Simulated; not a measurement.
Reactions of `[CH3][AlH][SiH](C)S`.

Gas-phase electronic energies from the program, PBE0-D4/def2-TZVP geometries. CCSD(T)/CBS is the MP2 limit (def2-TZVPP, def2-QZVPP) plus CCSD(T) − MP2 in def2-TZVPP, frozen cores. This one scheme is used for every species, atoms too. DFT in def2-TZVPP. Open shells (•) are unrestricted, without spin–orbit coupling. Spin–orbit coupling would lower the free atoms: a little for Al, C, S, Si. Elements past krypton have def2 core potentials. For Ge, Se, Sn outer-core shells are correlated without core-valence functions, so the limit isn't a true one: a few kJ/mol of doubt a bond, and 10 to 20 or more in all where bonds break to atoms. Scalar relativity is left out up to krypton. Each species was taken in one conformer, which may not be the lowest. Close contacts that the SMILES don't draw, and that count in the energies: Al···S 2.63 Å in `C[SiH](S)[AlH][OH]`.

| reaction | ωB97M-V (kcal/mol) |
| --- | --- |
| `[CH3][AlH][SiH](C)S` + H₂O → `C[SiH](S)[AlH][OH]` + CH₄ | -35.3 |
| `[CH3][AlH][SiH](C)S` + `CCB[SeH]` → `C[SiH](S)[SeH]` + `CC[BH][AlH][CH3]` | 13.9 |
| `[CH3][AlH][SiH](C)S` → `[CH3][AlH2]` + `C[Si]S` | 37.4 |
| `[CH3][AlH][SiH](C)S` → `[CH2]` (triplet) + `[CH3][AlH][SiH2]S` | 114.4 |
| `[CH3][AlH][SiH](C)S` + CH₃OH → `CO[SiH](C)S` + `[CH3][AlH2]` | -27.6 |
| `[CH3][AlH][SiH](C)S` + H₂O → `C[SiH](O)S` + `[CH3][AlH2]` | -27.4 |
| `[CH3][AlH][SiH](C)S` + `[CH3][GeH]([OH])[SeH]` → `C[O][GeH]([CH3])[SeH]` + `[CH3][AlH][SiH2]S` | 23.2 |
| `[CH3][AlH][SiH](C)S` → Al• + 2 C• + 9 H• + S• + Si• | 1120.5 |
| `[CH3][AlH][SiH](C)S` + `[F][SnH3]` → `[CH3][AlH][SnH3]` + `C[SiH](F)S` | -34.1 |
| `[CH3][AlH][SiH](C)S` + `C=C=NC` → `[CH3][AlH][SiH2]C` + `C=C=NCS` | 27.0 |

(1) Give the CCSD(T)/CBS values in the same order. (Best estimate.)

Largest T1 diagnostic: 0.018, for Al•.

## Answers

(1) The calculation gave: -33.9, 15.0, 40.3, 113.7, -25.5, -24.5, 23.5, 1118.5, -33.6, 27.2 kcal/mol.

Wall-clock times of runs on species here (3 to 15 atoms): PBE0-D4/def2-TZVPP single point (22 runs), 0.2 to 15 s each on 2 to 4 threads, plus one NVIDIA H100 GPU for 2 of the runs; CCSD(T)/def2-TZVPP single point (22 runs), 0.3 s to 19 min each on 2 to 4 threads, plus one NVIDIA H100 GPU for 2 of the runs. They ran on various AMD EPYC and Arm Neoverse processors (where recorded). Some hosts and some GPUs were shared with other jobs. The program was a development build.
